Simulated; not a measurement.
Gas-phase reaction 2 R1 → P1 + P2, each structure at its B3LYP-D3(BJ)/def2-TZVP stationary point, reached from a drawn start (curvature not checked).
P1: Br4MoO (SMILES [O]=[Mo]([Br])([Br])([Br])[Br]), charge 0, multiplicity 1.
R1, Br3MoO (SMILES [O]=[Mo]([Br])([Br])[Br]) (charge 0, multiplicity 2):
```xyz
5

Mo     0.028     0.167     0.165
O      1.139     1.030     1.044
Br     1.363    -1.262    -1.253
Br    -1.256     1.469    -1.408
Br    -1.273    -1.405     1.453
```
P2, Br2MoO (SMILES [O]=[Mo]([Br])[Br]) (charge 0, multiplicity 3):
```xyz
4

Mo     0.1952    -0.0009    -0.0033
O      1.8525    -0.0080    -0.0335
Br    -1.0149     2.1069     0.0119
Br    -1.0327    -2.0979     0.0249
```

P less R. No zero-point or thermal terms; singlets are restricted closed shells; open shells are unrestricted; no spin–orbit coupling. The spin states of the d-block species are the ones drawn and need not be the lowest.

Frozen-core correlation throughout. In cc and def2 sets filled d and f shells under p-block atoms count as core.

Run with an electronic-structure code. No computed number here is a measurement. Elements past Kr take the def2 small-core potentials, without spin–orbit coupling.

Total energies in hartree:

```tsv
structure	PBE/def2-TZVPP	B3LYP/def2-TZVPP	CCSD(T)/def2-TZVPP
P1	-10438.748309	-10440.432071	-10433.480097
R1	-7864.955515	-7866.243777	-7860.877800
P2	-5291.115169	-5292.000064	-5288.220369
```

Problem. Work out the reaction energy at each level in kJ/mol (1 hartree = 2625.49964 kJ/mol), and say how far PBE/def2-TZVPP lies from CCSD(T)/def2-TZVPP.

Solution. 
- PBE/def2-TZVPP: (-10438.748309) + (-5291.115169) − 2 × (-7864.955515) = 0.047552 hartree = 124.8 kJ/mol
- B3LYP/def2-TZVPP: (-10440.432071) + (-5292.000064) − 2 × (-7866.243777) = 0.055419 hartree = 145.5 kJ/mol
- CCSD(T)/def2-TZVPP: (-10433.480097) + (-5288.220369) − 2 × (-7860.877800) = 0.055134 hartree = 144.8 kJ/mol
PBE/def2-TZVPP less CCSD(T)/def2-TZVPP: -20.0 kJ/mol. CCSD(T)/def2-TZVPP is the level counted from, the highest shown, and no exact or measured value.

Doubts at one or more of the structures used: a spin-contaminated determinant (CCSD(T)/def2-TZVPP).
